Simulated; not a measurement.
Two isomers of CH8GeSSi: A = `CS[SiH2][GeH3]`, B = `C[SiH2][GeH2][SH]`.

Calculated with an electronic-structure code (gas phase, PBE0-D4/def2-TZVP geometries, no zero-point term in ΔE). CCSD(T)/CBS is the MP2 limit (def2-TZVPP, def2-QZVPP) plus CCSD(T) − MP2 in def2-TZVPP, frozen cores. DFT in def2-TZVPP. B3LYP here is the variant with VWN-RPA as its local correlation; programs differ in this. For Ge outer-core shells are correlated without core-valence functions, which leaves a few kJ/mol of doubt a bond. Scalar relativity is left out up to krypton. Each species was taken in one conformer, which may not be the lowest.

A:

```xyz
12

C     1.7421    1.0013    0.6835
S     0.8014    1.6275   -0.7375
Si   -0.2166   -0.1527   -1.3136
Ge   -1.7321   -0.9039    0.3646
H     1.0801    0.6522    1.4755
H     2.3315    1.8366    1.0600
H     2.4169    0.1997    0.3830
H     0.7609   -1.2365   -1.6175
H    -0.9592    0.1998   -2.5512
H    -2.8464    0.1325    0.5799
H    -1.0042   -1.1110    1.7054
H    -2.3743   -2.2455   -0.0320
```

B:

```xyz
12

C     1.223    0.688    1.230
Si   -0.081    1.080   -0.052
Ge   -1.360   -0.874   -0.517
S     0.059   -2.477   -1.177
H     0.761    0.422    2.183
H     1.879    1.546    1.395
H     1.833   -0.157    0.901
H     0.546    1.502   -1.336
H    -0.980    2.178    0.403
H    -2.014   -1.481    0.737
H    -2.449   -0.677   -1.590
H     0.582   -1.751   -2.178
```

Question: Which isomer does CCSD(T)/CBS put lower? Give the gap. (An estimate is asked.)

Answer: the program gave: B, by 43.6 kJ/mol.

Question: Give E(B) − E(A) in kJ/mol with CCSD/def2-TZVPP, B3LYP-D4, B3LYP, PBE0-D4, MP2/def2-TZVPP, r2SCAN-D4, PBE-D4. (An estimate is asked.)

Answer: the program gave: CCSD/def2-TZVPP -48.1, B3LYP-D4 -44.1, B3LYP -45.6, PBE0-D4 -43.1, MP2/def2-TZVPP -47.3, r2SCAN-D4 -44.4, PBE-D4 -41.1. None reverses the order clearly.

Largest T1 diagnostic: 0.012.

Wall times of runs on species here (12 atoms): PBE-D4/def2-TZVPP single point (2 runs), 1.8 to 3.4 s each; PBE0-D4/def2-TZVPP single point (2 runs), 2.3 to 5.5 s each; B3LYP-D4/def2-TZVPP single point (2 runs), 3.6 to 8 s each; MP2/def2-QZVPP single point (2 runs), 17 to 37 s each; PBE0-D4/def2-TZVP vibrational analysis, 1.7 min; CCSD(T)/def2-TZVPP single point (2 runs), 56 s to 5.3 min each. They ran on 4 threads of Arm Neoverse V1 or Intel Xeon 6975P-C. The hosts were shared, so the times are rough. The program was a development build.
